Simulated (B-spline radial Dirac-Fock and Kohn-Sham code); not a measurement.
# Es⁴⁷⁺: scattering cross sections and density moments

System: Es⁴⁷⁺ in the configuration 1s2 2s2 2p6 3s2 3p6 3d10 4s2 4p6 4d10 4f6.

The computed values come from a B-spline atomic structure program: configuration-average Dirac-Fock orbitals.

```
Sum of ⟨r⟩                          : 9.651 bohr
Sum of ⟨r²⟩                         : 2.649 bohr²
Sum of ⟨1/r⟩                        : 825.23 per bohr
Langevin diamagnetic susceptibility : -2.10 × 10⁻⁶ cm³/mol
Lamb shielding (α²/3)Σ⟨1/r⟩         : 14650 ppm
```

Coherent scattering is the Thomson cross section weighted by f₀², without anomalous dispersion; incoherent scattering is Klein-Nishina weighted by S. The Lamb formula is the non-relativistic shielding expression. Electron correlation is left out. A dash stands where the photon energy is too low for the impulse approximation behind that column.

```
hν (keV)  coherent (b)  incoherent (b)  incoherent per electron (b)
       5          1695               –                            –
  8.0478          1549               –                            –
      20         891.9           6.723                        0.129
      50         297.7           14.37                        0.276
     100         103.5           17.90                        0.344
     200         32.34           17.86                        0.343
     500         6.209           14.19                        0.273
    1000         1.670           10.72                        0.206
```

Incoherent scattering overtakes coherent scattering between 200 and 500 keV.
